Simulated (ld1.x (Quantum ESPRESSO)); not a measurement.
# Pseudopotential generation for La (Z = 57): ultrasoft, PBE, scalar-relativistic.

| Quantity | Value |
| --- | --- |
| Element | lanthanum (La) |
| Generator | ld1.x (Quantum ESPRESSO) 7.5 |
| Type | ultrasoft |
| Functional | PBE |
| Relativity | scalar-relativistic |
| Frozen core | [Kr] 4d10 5s2 |
| Valence charge | 9 |
| Reference configuration | 4f0 5p6 5d2 6s1 6p0 |
| Partial waves | 6s (bound): rcut 3.25, rcutus 3.45 bohr; 6s channel at 4.3 Ry: rcut 3.25, rcutus 3.45 bohr; 5p (bound): rcut 2.70, rcutus 3.75 bohr; 6p (bound, empty): rcut 2.70, rcutus 3.75 bohr; 5d (bound): rcut 3.50, rcutus 4.10 bohr; 5d channel at 0.5 Ry: rcut 3.50, rcutus 4.10 bohr; 4f (bound, empty): rcut 1.55, rcutus 2.10 bohr; 4f channel at 3.35 Ry: rcut 1.55, rcutus 2.10 bohr |
| Local potential | all-electron potential smoothed inside 3.95 bohr (lloc = -2) |
| Core correction | none |
| Augmentation charge | built from norm-conserving waves at rcut, not smoothed further |

All-electron outer shells of the reference configuration (PBE, scalar-relativistic, ld1.x):

```csv
shell,level (eV),outermost node (bohr),outermost maximum (bohr)
4d,-102.18,0.32,0.68
5s,-37.33,0.77,1.41
5p,-20.93,0.83,1.60
6s,-3.13,1.87,3.93
4f,-2.74,–,0.75
5d,-2.14,0.95,2.27
6p,-1.05,2.24,5.31
```

Problem. Does this generation succeed?

Solution. No. ld1.x (Quantum ESPRESSO) 7.5 stopped with "run_pseudo: Errors in PS-KS equation": the pseudo-atom solver did not find the valence states with the expected number of nodes, which is the usual sign of a ghost state. Before that it printed "Warning: n=2, l=1 expected 0 nodes, found 1".

The run behind this lasted 0.77 s of wall time on one thread (processor not recorded).
